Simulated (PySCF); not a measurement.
## Substituent effects on chemical shifts

Parent skeleton `[CH:1]#[C:2][SiH:3]1[CH:4]=[CH:5][SiH2:6][O:7]1`; one hydrogen on atom 5 is replaced by X. Hydrogens on one atom are averaged.

Calculated, not measured (PySCF 2.14): GFN2-xTB geometry, σ from GIAO-PBE0/pcSseg-1. Rapidly exchanging positions averaged, no relativistic terms, single conformer, gas phase.

Chemical shifts δ = σref − σ; TMS for 13C, 29Si, 1H; H2O for 17O, all at this level.

Problem. Give δ (ppm) for X = CH2OCH3, OSiH3, propynyl, N=CH2, CH2SiH3, isopropenyl, CH=NMe, CH3, CH2Cl.

Solution. 
```csv
X,SMILES,C1,C2,Si3,C4,C5,Si6,O7,H(C1),H(Si3)
CH2OCH3,C#C[Si@@H]1C=C(COC)[SiH2]O1,101.7,89.9,-26.0,142.7,178.9,-16.4,35.2,1.95,5.39
OSiH3,C#C[Si@H]1C=C(O[SiH3])[SiH2]O1,102.1,90.2,-25.3,116.4,185.3,-26.8,30.6,2.03,5.50
propynyl,C#C[Si@@H]1C=C(C#CC)[SiH2]O1,102.5,89.1,-24.0,159.2,155.0,-15.7,38.2,2.00,5.44
N=CH2,C#C[Si@H]1C=C(N=C)[SiH2]O1,101.5,90.6,-20.9,106.8,176.5,-20.0,36.0,1.99,5.53
CH2SiH3,C#C[Si@@H]1C=C(C[SiH3])[SiH2]O1,102.1,89.8,-24.1,145.5,174.8,-17.4,35.3,1.98,5.42
isopropenyl,C#C[Si@@H]1C=C(C(=C)C)[SiH2]O1,102.5,89.5,-23.0,146.4,172.0,-14.5,31.3,2.01,5.46
CH=NMe,C#C[Si@@H]1C=C(/C=N/C)[SiH2]O1,102.6,89.1,-26.7,160.1,174.7,-15.0,33.2,2.01,5.45
CH3,C#C[Si@@H]1C=C(C)[SiH2]O1,102.2,89.7,-24.6,147.7,173.6,-14.1,35.4,1.98,5.38
CH2Cl,C#C[Si@@H]1C=C(CCl)[SiH2]O1,102.9,88.8,-25.1,149.8,172.7,-14.7,34.2,2.02,5.43
```

Problem. Which position responds most, and to which substituents?

Solution. C4: from 106.8 ppm with N=CH2 to 160.1 ppm with CH=NMe.

Experimental scales use liquid or dissolved standards, which lie at an offset from isolated H2O (liquid H2O: subtract about 36 ppm).

Timing: 9 timed runs behind this (PBE0/pcSseg-1 NMR shielding; inputs of 16 to 20 atoms) needed 30 to 94 s of wall time each (median 87 s), on one thread of Arm Neoverse N1 or Arm Neoverse V2. The hosts were shared, so the times are rough.
